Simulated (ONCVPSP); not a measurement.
**PW91 ONCV dataset for Ga, scalar-relativistic all-electron reference.**

Input for ONCVPSP 4.0.1:

```
# ATOM AND REFERENCE CONFIGURATION
# atsym  z   nc   nv     iexc    psfile
  Ga 31.00    6    2  -109134      upf
#
#   n    l    f
    1    0    2.00
    2    0    2.00
    2    1    6.00
    3    0    2.00
    3    1    6.00
    3    2   10.00
    4    0    2.00
    4    1    1.00
#
# PSEUDOPOTENTIAL AND OPTIMIZATION
# lmax
    2
#
#   l,   rc,      ep,       ncon, nbas, qcut
    0    1.70    0.00    5    8    4.70
    1    1.90    0.00    4    9    5.20
    2    2.00    0.04    3    8    4.70
#
# LOCAL POTENTIAL
# lloc, lpopt,  rc(5),   dvloc0
    4    5    1.60    4.00
#
# VANDERBILT-KLEINMAN-BYLANDER PROJECTORs
# l, nproj, debl
    0    2    1.10
    1    1    3.50
    2    3    0.90
#
# MODEL CORE CHARGE
# icmod, fcfact, rcfact
    3    4.25    1.55
#
# LOG DERIVATIVE ANALYSIS
# epsh1, epsh2, depsh
   -2.00    5.00    0.02
#
# OUTPUT GRID
# rlmax, drl
    6.00    0.01
#
# TEST CONFIGURATIONS
# ncnf
    4
# nvcnf
#   n    l    f
    2
    4    0    2.00
    4    1    0.00
#
    2
    4    0    1.00
    4    1    0.00
#
    2
    4    0    2.00
    4    1    0.50
#
    2
    4    0    1.00
    4    1    2.00
#
```

Command:

```bash
oncvpsp.x < Ga.dat > Ga.out
```

Output (shortened: citation, most of the input echo, consistency checks and plot data are left out):

```
ONCVPSP  (Optimized Norm-Conservinng Vanderbilt PSeudopotential)
scalar-relativistic version 4.0.1

#   n    l    f        energy (Ha)
    1    0    2.00    -3.7601767E+02
    2    0    2.00    -4.6399358E+01
    2    1    6.00    -4.0398744E+01
    3    0    2.00    -5.4433377E+00
    3    1    6.00    -3.6348976E+00
    3    2   10.00    -7.0690597E-01
    4    0    2.00    -3.3156352E-01
    4    1    1.00    -9.6237177E-02

Reference configufation results
  iterations    29
  all-electron total energy (Ha)   -1.94438896D+03

Begin loop to  construct optimized pseudo wave functions
and semi-local pseudopoentials for all angular momenta

   Wellstate for l =  0  n =  5
     eigenvalue =   0.7684
     asymptotic potential =   1.2684
     half-point radius =  3.7200

Calculating optimized projector #   1

 for l=   0

    Fraction of norm inside rc  0.255938
    Optimizing pswf for qcut=   4.69 a_B^-1,  ecut=  10.99 Ha
    Residual kinetic energy error=  3.78D-04 Ha

    Energy error per electron        Cutoff
         Ha          eV             Ha
         0.01000     0.27211        4.92
         0.00100     0.02721        7.52
         0.00010     0.00272       45.77
         0.00001     0.00027       57.39

Calculating optimized projector #   2

 for l=   0

    Fraction of norm inside rc  0.172135
    Optimizing pswf for qcut=   4.69 a_B^-1,  ecut=  10.99 Ha
    Residual kinetic energy error=  7.25D-04 Ha

    Energy error per electron        Cutoff
         Ha          eV             Ha
         0.01000     0.27211        7.09
         0.00100     0.02721       10.58
         0.00010     0.00272       14.93
         0.00001     0.00027       72.12

Calculating optimized projector #   1

 for l=   1

    Fraction of norm inside rc  0.135205
    Optimizing pswf for qcut=   5.20 a_B^-1,  ecut=  13.53 Ha
    Residual kinetic energy error=  8.52D-07 Ha

    Energy error per electron        Cutoff
         Ha          eV             Ha
         0.01000     0.27211        1.45
         0.00100     0.02721        5.79
         0.00010     0.00272        8.93
         0.00001     0.00027       11.15

   Wellstate for l =  2  n =  4
     eigenvalue =   0.0400
     asymptotic potential =   0.5400
     half-point radius = 27.6466

   Wellstate for l =  2  n =  5
     eigenvalue =   0.9400
     asymptotic potential =   1.4400
     half-point radius =  5.2759

   Wellstate for l =  2  n =  6
     eigenvalue =   1.8400
     asymptotic potential =   2.3400
     half-point radius =  5.1240

Calculating optimized projector #   1

 for l=   2

    Fraction of norm inside rc  0.002130
    Optimizing pswf for qcut=   4.70 a_B^-1,  ecut=  11.04 Ha
    Residual kinetic energy error=  8.43D-05 Ha

    Energy error per electron        Cutoff
         Ha          eV             Ha
         0.01000     0.27211        0.32
         0.00100     0.02721        5.43
         0.00010     0.00272       10.88
         0.00001     0.00027       60.63

Calculating optimized projector #   2

 for l=   2

    Fraction of norm inside rc  0.132420
    Optimizing pswf for qcut=   4.70 a_B^-1,  ecut=  11.04 Ha
    Residual kinetic energy error=  3.45D-02 Ha

    Energy error per electron        Cutoff
         Ha          eV             Ha
         0.01000     0.27211       23.35
         0.00100     0.02721       83.07

Calculating optimized projector #   3

 for l=   2

    Fraction of norm inside rc  0.146724
    Optimizing pswf for qcut=   4.70 a_B^-1,  ecut=  11.04 Ha
    Residual kinetic energy error=  1.28D-01 Ha

    Energy error per electron        Cutoff
         Ha          eV             Ha
         0.01000     0.27211       33.91
         0.00100     0.02721      110.55

Construct Vanderbilt / Kleinmman-Bylander projectors

B matrix Hermiticity error, ll=   0
   1   2    5.8256E-05

  Orthonormal projector coefficients -1.0589E+01  1.1634E+00

B matrix Hermiticity error, ll=   2
   1   2    4.3444E-06
   1   3   -9.1611E-06
   2   3    3.5144E-05

  Orthonormal projector coefficients -1.6134E+01 -8.8437E+00  7.2343E+00

Model core correction analysis
  based on d2Exc/dn_idn_j

d2excae - all-electron derivatives

   -3.214084D-02   -2.428575D-02
   -2.428123D-02   -2.809995D-02

d2excps - pseudofunction derivatives with no core correction

   -4.449364D-02   -2.863425D-02
   -2.863355D-02   -2.998870D-02

rms 2nd derivative error    6.964393E-03

rmatch, rhocmatch    1.7270    0.4104

Teter function model core charge with specified parameters

d2excps - pseudofunction derivatives with core correction

   -2.975246D-02   -2.223991D-02
   -2.223782D-02   -2.625010D-02

rms 2nd derivative error    2.090893E-03

Pseudoatom total energy   -2.183957

Diagnostic tests using Vanderbilt-Kleinman-Bylander pseudopotentials
  1 or more projectors used as specified by nproj input data

   l    rcore       rmatch      e in        delta e   norm test  slope test

   0   1.7064872   1.7582998  -0.3315635  -0.0000009   1.0000354   1.0000159
run_diag: lschvkbbe ERROR   2   1   0  60  7.68436486E-01  6.41592838E-01
   0   1.7064872   1.7582998   0.7684365  -0.1268436   0.1354494   0.1652520

   1   1.9004948   1.9581979  -0.0962372   0.0000009   1.0000058   1.0000017

   2   2.0056193   2.0665143   0.0400000  -0.0014369   1.0013349   1.0013349
run_diag: lschvkbbe ERROR   2   3   2  60  9.39999988E-01  7.95999989E-01
   2   2.0056193   2.0665143   0.9400000  -0.1440000   2.8393670   1.5124985
run_diag: lschvkbbe ERROR   3   3   2  60  1.83999999E+00  1.60599999E+00
   2   2.0056193   2.0665143   1.8400000  -0.2340000   1.6502414   2.7081417

 Testing for bound ghosts
   n   l    E NL Schr. Eq   E Basis Diag.   E Cutoff

       0                       -3.980158     89.34  WARNING - GHOST(-)
   1   0       -0.331564       -0.318979     89.34

   2   1       -0.096236       -0.063331     83.08

       2                       -0.701709    109.04  WARNING - GHOST(-)

 Testing for highly-localized positive-energy ghosts
       l    <radius>/rc     E Basis Diag.   E Cutoff

Test configuration 0

   n   l     f        eae           eps        diff
   1   0  2.0000 -376.01767343
   2   0  2.0000  -46.39935766
   2   1  6.0000  -40.39874380
   3   0  2.0000   -5.44333767
   3   1  6.0000   -3.63489761
   3   2 10.0000   -0.70690597
   4   0  2.0000   -0.33156352   -0.33156446   -9.42D-07
   4   1  1.0000   -0.09623718   -0.09623628    8.98D-07

    Total energies and differences
      AE_ref= -1.94438896D+03  AE_tst= -1.94438896D+03  dif=  0.00D+00
      PS_ref= -2.18395675D+00  PS_tst= -2.18395675D+00  dif=  0.00D+00
      PSP excitation error=  0.00D+00

Test configuration 1

   n   l     f        eae           eps        diff
   1   0  2.0000 -376.32542430
   2   0  2.0000  -46.70430591
   2   1  6.0000  -40.70404661
   3   0  2.0000   -5.74874431
   3   1  6.0000   -3.94043940
   3   2 10.0000   -1.01180877
   4   0  2.0000   -0.60366211   -0.60897324   -5.31D-03

    Total energies and differences
      AE_ref= -1.94438896D+03  AE_tst= -1.94417776D+03  dif=  2.11D-01
      PS_ref= -2.18395675D+00  PS_tst= -1.97093127D+00  dif=  2.13D-01
      PSP excitation error= -1.82D-03

Test configuration 2

   n   l     f        eae           eps        diff
   1   0  2.0000 -376.77510795
   2   0  2.0000  -47.14393939
   2   1  6.0000  -41.14452215
   3   0  2.0000   -6.19219803
   3   1  6.0000   -4.38389432
   3   2 10.0000   -1.45095260
   4   0  1.0000   -0.96109869   -0.98137568   -2.03D-02

    Total energies and differences
      AE_ref= -1.94438896D+03  AE_tst= -1.94339784D+03  dif=  9.91D-01
      PS_ref= -2.18395675D+00  PS_tst= -1.17866163D+00  dif=  1.01D+00
      PSP excitation error= -1.42D-02

Test configuration 3

   n   l     f        eae           eps        diff
   1   0  2.0000 -376.16014933
   2   0  2.0000  -46.54088996
   2   1  6.0000  -40.54040153
   3   0  2.0000   -5.58503117
   3   1  6.0000   -3.77664945
   3   2 10.0000   -0.84848336
   4   0  2.0000   -0.45991145   -0.46142679   -1.52D-03
   4   1  0.5000   -0.20876592   -0.21013506   -1.37D-03

    Total energies and differences
      AE_ref= -1.94438896D+03  AE_tst= -1.94431345D+03  dif=  7.55D-02
      PS_ref= -2.18395675D+00  PS_tst= -2.10817172D+00  dif=  7.58D-02
      PSP excitation error= -2.72D-04

Test configuration 4

   n   l     f        eae           eps        diff
   1   0  2.0000 -376.08906410
   2   0  2.0000  -46.46738345
   2   1  6.0000  -40.46689192
   3   0  2.0000   -5.51424855
   3   1  6.0000   -3.70576098
   3   2 10.0000   -0.77579112
   4   0  1.0000   -0.37173053   -0.37331740   -1.59D-03
   4   1  2.0000   -0.12459173   -0.12493661   -3.45D-04

    Total energies and differences
      AE_ref= -1.94438896D+03  AE_tst= -1.94414753D+03  dif=  2.41D-01
      PS_ref= -2.18395675D+00  PS_tst= -1.94185566D+00  dif=  2.42D-01
      PSP excitation error= -6.75D-04
```

Note: ghosts flagged at negative energy: s at -108.3 eV, d at -19.1 eV; no localised positive-energy state flagged. A true bound ghost makes a file unfit for plane-wave use.

The run took about 4.8 s on one core of a shared server CPU.
